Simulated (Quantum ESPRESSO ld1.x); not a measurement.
Input file for ld1.x (Quantum ESPRESSO 7.5):

```
 &input
    atom='Fm',
    iswitch=1,
    rel=2,
    dft='PBESOL',
    config='[Kr] 4d9',
    rel_dist='average',
    verbosity='high',
    lsmall=.true.,
    prefix='ld1',
    max_out_wfc=37,
    file_charge='ld1.rho',
 /
```

Command: `OMP_NUM_THREADS=1 ld1.x < ld1.in > ld1.out`

It prints (banner and zero overlaps left out):

```
     Program LD1 v.7.5 starts

     --------------------------- All-electron run ----------------------------

     dirac relativistic calculation

     atomic number is100.00
     dft =PBESOL   lsd =0 sic =0 latt =0  beta=0.20 tr2=1.0E-14
     Exchange-correlation= PBESOL
                           (   1   4  10   8   0   0   0)
     mesh =2153 r(mesh) = 100.56757 a.u. xmin = -8.00 dx = 0.00800
     1 Ry =  13.60569312 eV, c = 137.03599908

     n l j   nl                  e(Ry)          e(Ha)          e(eV)
     Spin orbit split results
     1 0 0.5 1S 1( 2.00)  -10687.193420198   -5343.596710099-145406.6740213
     2 0 0.5 2S 1( 2.00)   -2232.714554875   -1116.357277437 -30377.6290649
     2 1 0.5 2P 1( 2.00)   -2164.458648131   -1082.229324065 -29448.9601439
     2 1 1.5 2P 1( 4.00)   -1734.157083667    -867.078541833 -23594.4091074
     3 0 0.5 3S 1( 2.00)    -731.122648692    -365.561324346  -9947.4303934
     3 1 0.5 3P 1( 2.00)    -700.930081783    -350.465040892  -9536.6395934
     3 1 1.5 3P 1( 4.00)    -597.692482584    -298.846241292  -8132.0205000
     4 0 0.5 4S 1( 2.00)    -326.661475009    -163.330737504  -4444.4557841
     4 1 0.5 4P 1( 2.00)    -313.051493546    -156.525746773  -4259.2825529
     4 1 1.5 4P 1( 4.00)    -279.821367123    -139.910683561  -3807.1636503
     3 2 1.5 3D 1( 4.00)    -552.908165309    -276.454082655  -7522.6988224
     3 2 2.5 3D 1( 6.00)    -533.027589909    -266.513794955  -7252.2098144
     4 2 1.5 4D 1( 3.60)    -259.635586721    -129.817793360  -3532.5221167
     4 2 2.5 4D 1( 5.40)    -253.237975048    -126.618987524  -3445.4781756
     Averaged results
     1 0     1S 1( 2.00)  -10687.193420198   -5343.596710099-145406.6740213
     2 0     2S 1( 2.00)   -2232.714554875   -1116.357277437 -30377.6290649
     2 1     2P 1( 6.00)   -1877.590938488    -938.795469244 -25545.9261196
     3 0     3S 1( 2.00)    -731.122648692    -365.561324346  -9947.4303934
     3 1     3P 1( 6.00)    -632.105015651    -316.052507825  -8600.2268644
     4 0     4S 1( 2.00)    -326.661475009    -163.330737504  -4444.4557841
     4 1     4P 1( 6.00)    -290.898075931    -145.449037965  -3957.8699512
     3 2     3D 1(10.00)    -540.979820069    -270.489910035  -7360.4054176
     4 2     4D 1( 9.00)    -255.797019717    -127.898509858  -3480.2957520

     final scf error:  1.8E-15 reached in  29 iterations

     Etot =  -65395.133240 Ry,  -32697.566620 Ha, -889746.114599 eV

     Ekin =   86049.798782 Ry,   43024.899391 Ha, 1170767.155529 eV
     Encl = -163776.826438 Ry,  -81888.413219 Ha,-2228297.241171 eV
     Eh   =   13196.401406 Ry,    6598.200703 Ha,  179546.187864 eV
     Exc  =    -864.506991 Ry,    -432.253495 Ha,  -11762.216822 eV
```

Run on one thread of a shared host, so times are rough (Intel(R) Xeon(R) Processor @ 2.60GHz): 0.63 s of CPU time, 0.77 s wall, 29 iterations on 2153 mesh points.
